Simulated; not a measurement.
Valence configurations of neutral darmstadtium (all share [Rn]). Method: non-relativistic Kohn-Sham, PBE, spin-unpolarised, spherical densities, point nucleus; relativity is left out, which matters for an element this heavy; computed with a radial shooting solver on a logarithmic mesh with Libxc functionals. Energies are relative to 5f14 6d9 7s1; eigenvalues in eV.

valence	E (eV)	e(5f)	e(6d)	e(7p)	e(7s)
5f14 6d9 7s1	0.000	-74.154	-7.773	-	-3.713
5f14 6d8.5 7s1 7p0.5	3.772	-76.602	-9.752	-1.534	-4.697
5f14 6d8 7s2	4.818	-77.615	-10.310	-	-4.724
5f14 6d7 7s2 7p1	15.014	-82.432	-14.022	-2.530	-6.435
5f13.5 6d9.5 7s1	33.919	-77.501	-8.204	-	-3.711
5f13.5 6d9 7s1 7p0.5	37.926	-80.003	-10.238	-1.528	-4.714
5f13 6d10 7s1	69.298	-80.857	-8.635	-	-3.710
5f13 6d9 7s2	75.042	-84.475	-11.327	-	-4.759
5f13 6d9 7s1.5 7p0.5	76.738	-85.188	-12.016	-1.765	-5.210
5f13 6d9 7s1 7p1	78.486	-85.848	-12.649	-2.072	-5.615

A standard periodic table (an extrapolation for this element) lists [Rn] 5f14 6d9 7s1 as the ground configuration; this level of theory agrees among the configurations tried. The energies are those of spherical spin-averaged densities, not of single terms. Relativity is left out, which favours d and f over s occupation in heavy atoms.

Run times: 10 timed runs behind this took 0.13 to 0.15 s of wall time each (median 0.14 s), on one thread (processor not recorded).
